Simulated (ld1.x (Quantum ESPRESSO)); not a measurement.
## Building the RRKJ potential for nobelium (PBE, scalar-relativistic).

nobelium, norm-conserving RRKJ (Kleinman–Bylander form), made with ld1.x (Quantum ESPRESSO) 7.5 (PBE, scalar-relativistic). Core [Xe] 4f14 5d10 6s2, reference 5f14 6p6 7s2 7p0. Waves: 7s (bound): rc 3.15 bohr; 6d channel at 0.4 Ry: rc 2.40 bohr; 5f (bound): rc 1.40 bohr; 6p (bound): rc 2.45 bohr. Local part: the p channel. Core correction: a·sin(br)/r model core inside 1.05 bohr. rho0 = 0.001.

All-electron outer shells of the reference configuration (PBE, scalar-relativistic, ld1.x):

```json
{"shell": "6s", "level (eV)": "-64.01", "outermost node (bohr)": "0.64", "outermost maximum (bohr)": "1.09"}
{"shell": "6p", "level (eV)": "-25.60", "outermost node (bohr)": "0.73", "outermost maximum (bohr)": "1.35"}
{"shell": "5f", "level (eV)": "-5.78", "outermost node (bohr)": "0.36", "outermost maximum (bohr)": "0.79"}
{"shell": "7s", "level (eV)": "-4.13", "outermost node (bohr)": "1.45", "outermost maximum (bohr)": "3.12"}
{"shell": "7p", "level (eV)": "-0.79", "outermost node (bohr)": "1.95", "outermost maximum (bohr)": "5.08"}
```

(1) Does the generator finish with these settings?

Answers

(1) No. ld1.x (Quantum ESPRESSO) 7.5 stopped with "run_pseudo: Errors in PS-KS equation": the pseudo-atom solver did not find the valence states with the expected number of nodes, which is the usual sign of a ghost state. Before that it printed "Warning: n=4, l=3 expected 0 nodes, found 1".

Cost: the calculation behind this lasted 0.83 s of wall time on one thread (processor not recorded).
